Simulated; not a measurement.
Q: Rn I, configuration [Rn]. Calculated with a radial shooting solver on a logarithmic mesh with Libxc functionals: non-relativistic Kohn-Sham, LB94 model potential, spin-polarised, spherical densities, point nucleus; relativity is left out, which matters for an element this heavy. Some entries of the table are withheld. Estimate them.

orbital  occ.  eigenvalue (hartree)  <r> (bohr)
1s          2             -3214.944         (1)
2s          2             -548.9847     0.07375
2p          6             -530.0083         (2)
3s          2             -134.4172      0.1846
3p          6                   (3)      0.1754
3d         10             -107.9401      0.1524
4s          2             -31.77429      0.4006
4p          6             -27.63431         (4)
4d         10             -19.94486      0.4016
4f         14              -9.41612         (5)
5s          2              -6.15135         (6)
5p          6              -4.66676      0.9074
5d         10              -2.16297       1.056
6s          2              -0.79473       2.069
6p          6              -0.44982       2.500

A: 
(1) 1s <r> (bohr): 0.01758
(2) 2p <r> (bohr): 0.06222
(3) 3p eigenvalue (hartree): -125.2054
(4) 4p <r> (bohr): 0.4016
(5) 4f <r> (bohr): 0.3980
(6) 5s <r> (bohr): 0.8582

Run time: the calculation behind this took 7 s (wall time) on one thread (processor not recorded).
